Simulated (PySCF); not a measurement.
# At₂ and its ions

r²SCAN; PySCF, scalar-relativistic core potentials, basis sets At cc-pVDZ-PP with ECP60. Neutral (UKS): singlet (closed shell), Re = 2.889 Å, ωe = 154 cm⁻¹, De = 1.69 eV, HOMO -6.18 eV, LUMO -4.61 eV.

At₂⁺ (UKS): doublet (π ↑), Re = 2.806 Å, ωe = 171 cm⁻¹, De = 2.69 eV to At⁺ + At. The energies at the minima are -525.22202 hartree for At2 and -524.89208 for At₂⁺.

Q: Work out the adiabatic ionisation energy, without and with harmonic zero-point energies (1 hartree = 27.2114 eV, 1 eV = 8065.5 cm⁻¹), and the change of the bond length.

A: At r²SCAN: 0.32994 hartree = 8.978 eV between the minima; the zero-point term (171.0 − 154.0)/2 cm⁻¹ = +0.001 eV makes it 8.979 eV. Re changes by -8.3 pm against the neutral. Minus the HOMO energy is 6.18 eV, -2.80 eV from the value between the minima; self-interaction puts the Kohn–Sham level too high, less so with exact exchange. The electron leaves a π orbital, and the shorter bond of the ion fits an antibonding orbital, or a change in how ionic the bond is.

These are scalar-relativistic numbers at best; spin–orbit coupling would shift them, the dissociation energy most. States were picked by a PBE0 search and need not be the measured ground states.
